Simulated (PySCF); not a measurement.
How do the members of this family differ from one of them?

PySCF, CAM-B3LYP/def2-SVPD, density fitting, gas phase; each molecule at its own PBE0-D3(BJ)/def2-SVP geometry, one conformer. Singlet excitations by full TDDFT with frozen cores and triplets by Tamm–Dancoff TDDFT. 

Reference: `[CH3][In]([CH3])[CH3]`, with HOMO energy -8.37 eV, LUMO energy -0.06 eV, lowest singlet excitation 4.85 eV, lowest triplet excitation 4.59 eV, mean polarisability 76.5 au and dipole moment 0.01 D.

Changes against it:

```tsv
molecule	change	Δ HOMO energy (eV)	Δ LUMO energy (eV)	Δ lowest singlet excitation (eV)	Δ lowest triplet excitation (eV)	Δ mean polarisability (au)	Δ dipole moment (D)
[I][In]([I])[I]	ligand (all three): Me to I	-0.68	-2.31	-1.10	-1.17	+74.5	+0.04
O=C=[N][In]([N]=C=O)[N]=C=O	ligand (all three): Me to NCO	-2.08	-1.56	+0.72	+0.67	+16.2	+0.10
[SiH3][CH2][In]([CH2][SiH3])[CH2][SiH3]	ligand (all three): Me to CH2SiH3	-0.24	-0.52	-0.04	-0.04	+82.2	+0.96
F[C](F)(F)[In]([C](F)(F)F)[C](F)(F)F	ligand (all three): Me to CF3	-2.00	-2.11	-0.07	-0.16	+3.1	+0.04
C=[CH][In]([CH]=C)[CH]=C	ligand (all three): Me to vinyl	-0.24	-0.65	-0.26	-0.56	+33.1	+0.15
C[S][In]([S]C)[S]C	ligand (all three): Me to SMe	+0.19	-0.62	-0.51	-0.58	+67.4	+0.06
S=C=[N][In]([N]=C=S)[N]=C=S	ligand (all three): Me to NCS	-0.62	-1.96	-0.56	-0.66	+94.8	+0.04
```

Rows whose labels were lost:

```tsv
row	Δ HOMO energy (eV)	Δ LUMO energy (eV)	Δ lowest singlet excitation (eV)	Δ lowest triplet excitation (eV)	Δ mean polarisability (au)	Δ dipole moment (D)
P	+0.66	-0.08	-0.62	-0.61	+36.6	+0.25
Q	-1.16	-1.28	+0.05	-0.16	+19.6	+0.03
R	-0.78	-1.08	-0.39	-0.49	+8.7	+0.35
```

Which row belongs to which of `C[O][In]([O]C)[O]C` (ligand (all three): Me to OMe), `C[CH2][In]([CH2]C)[CH2]C` (ligand (all three): Me to Et) and `C#[C][In]([C]#C)[C]#C` (ligand (all three): Me to CCH)?

P = `C[CH2][In]([CH2]C)[CH2]C`, Q = `C#[C][In]([C]#C)[C]#C` and R = `C[O][In]([O]C)[O]C`. P and Q are told apart most clearly by the HOMO energy (+0.66 against -1.16 eV); P and R are told apart most clearly by the mean polarisability (+36.6 against +8.7 au); Q and R are told apart most clearly by the mean polarisability (+19.6 against +8.7 au).

Which row has the smallest HOMO–LUMO gap and which the largest, and does the HOMO or the LUMO shift more there?

Smallest, counted from the reference: `[I][In]([I])[I]`, -1.63 eV (HOMO -0.68, LUMO -2.31), the larger shift being that of the LUMO. Largest: `O=C=[N][In]([N]=C=O)[N]=C=O`, +0.52 eV (HOMO -2.08, LUMO -1.56), the larger shift being that of the HOMO.

Fit a straight line for the change of the lowest singlet excitation against that of the lowest triplet excitation over the labelled rows, and test it on P, Q and R.

Over the 7 labelled rows the slope is 0.954 eV/eV, the intercept +0.08 eV, r = 0.99 and the standard error 0.1 eV. P: predicted -0.50, computed -0.62 eV; Q: predicted -0.07, computed +0.05 eV; R: predicted -0.39, computed -0.39 eV. The mean miss is 0.081 eV, against 0.27 eV for guessing the labelled rows' mean: the line carries over to these rows.

Cost: 11 timed runs behind this (TDDFT CAM-B3LYP/def2-SVPD; inputs of 4 to 22 atoms) took 35 s to 16 min of wall time each (median 9.8 min), on one thread of Intel Xeon at 2.5 GHz (where recorded). Some hosts were shared with other jobs, which can slow a run.
